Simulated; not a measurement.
Reaction (formal exchange of groups at the Se–Si bond): `F[SiH](F)[SeH]` + `C[SiH2]F` → `C[SiH](F)[SeH]` + `F[SiH2]F`

Computed with an electronic-structure code on PBE0-D4/def2-TZVP structures; ΔE is electronic, products minus reactants. CBS: MP2 limit from def2 TZ/QZ plus the TZ coupled-cluster correction, frozen cores. This one scheme is used for every species. DFT in def2-TZVPP. B3LYP here is the variant with VWN-RPA as its local correlation; programs differ in this. For Se outer-core shells are correlated without core-valence functions, which leaves a few kJ/mol of doubt a bond. Scalar relativity is left out up to krypton. Each species was taken in one conformer, which may not be the lowest.

| level | ΔE (kJ/mol) | difference from CCSD(T)/CBS |
| --- | --- | --- |
| LDA (SPW92) | -5.6 | 3.1 |
| revPBE-D4 | -6.6 | 2.1 |
| r2SCAN0-D4 | -6.9 | 1.8 |
| revPBE | -5.3 | 3.4 |
| B3LYP | -5.8 | 2.9 |
| BHLYP | -6.4 | 2.3 |
| HF/def2-SVP | -5.9 | 2.8 |
| SCS-MP2/def2-TZVPP | -9.8 | -1.1 |
| CCSD/def2-TZVPP | -8.5 | 0.2 |
| MP2/CBS(def2) | -10.4 | -1.7 |
| CCSD(T)/CBS | -8.7 | 0 |

Largest T1 diagnostic among the species: 0.012.

Leaving LDA and LC-ωPBE aside and taking each functional with its dispersion term where it has one, the values, not all of them listed here, spread over 3.5 kJ/mol, from PBE-QIDH to B97M-V.

CCSD(T)/CBS has its own doubt, a few kJ/mol and more with outer-core shells, so smaller differences from it don't rank the levels.

Wall-clock times of runs on species here (5 to 9 atoms): LC-wPBE/def2-TZVPP single point, 0.55 s on 4 threads; PBE0-D4/def2-TZVP vibrational analysis (4 runs), 4.1 s to 1.9 min each on 2 to 4 threads. They ran on AMD EPYC 7R13 or Arm Neoverse V2 (where recorded). Some hosts were shared with other jobs. The program was a development build.
